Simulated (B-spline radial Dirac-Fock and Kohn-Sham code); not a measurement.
## Ionisation of each subshell: No⁸⁹⁺

System: No⁸⁹⁺, configuration [Ne] 3s2 3p1; nuclear rms radius 5.8989 fm (A = 259).

Model: ΔSCF Dirac-Fock with Breit, self-energy and vacuum polarisation, finite nucleus, configuration average. Program: a radial atomic solver. Electron correlation is not included. Energies are counted from the vacuum level.

All terms are in eV, carry their sign (relaxation lowers the binding energy) and add up to the binding energy; ⟨r⟩ is the mean radius of the orbital in the initial state.

| subshell | −ε (Koopmans) | relaxation | Breit | self-energy | vacuum polarisation | binding energy | ⟨r⟩ (bohr) |
| --- | --- | --- | --- | --- | --- | --- | --- |
| K | 159916.6 | -37.08 | -671.13 | -529.45 | 155.71 | 158834.7 | 0.012 |
| L1 | 38492.8 | -5.82 | -85.24 | -96.12 | 27.73 | 38333.3 | 0.047 |
| L2 | 37636.8 | -9.43 | -143.90 | -15.15 | 4.96 | 37473.3 | 0.038 |
| L3 | 30982.2 | -5.35 | -64.86 | -10.08 | -0.61 | 30901.4 | 0.049 |
| M1 | 15485.0 | -0.49 | -22.00 | -25.94 | 7.55 | 15444.1 | 0.117 |
| M2,3 | 13998.5 | -0.46 | -22.20 | -4.22 | 0.42 | 13972.1 | 0.126 |

For the deepest level, K (1s), the Breit terms make up -0.423 % of the binding energy, QED -0.235 % and orbital relaxation -0.023 %.

Going to the tabulated ground configuration of the next ion removes an electron from M2,3 (3p), computed at 13972.1 eV. NIST lists 15200 ± 300 eV as the ionisation energy of this species (theoretical), +1227.93 eV from the computed value. Where a p, d or f shell is open in either ion the computed value averages over both j values and all terms, while the table refers to the lowest levels; that difference holds spin-orbit splitting (largest in heavy or highly charged ions), term energies where several electrons share open shells, and correlation, and it can reach 10 % or more.
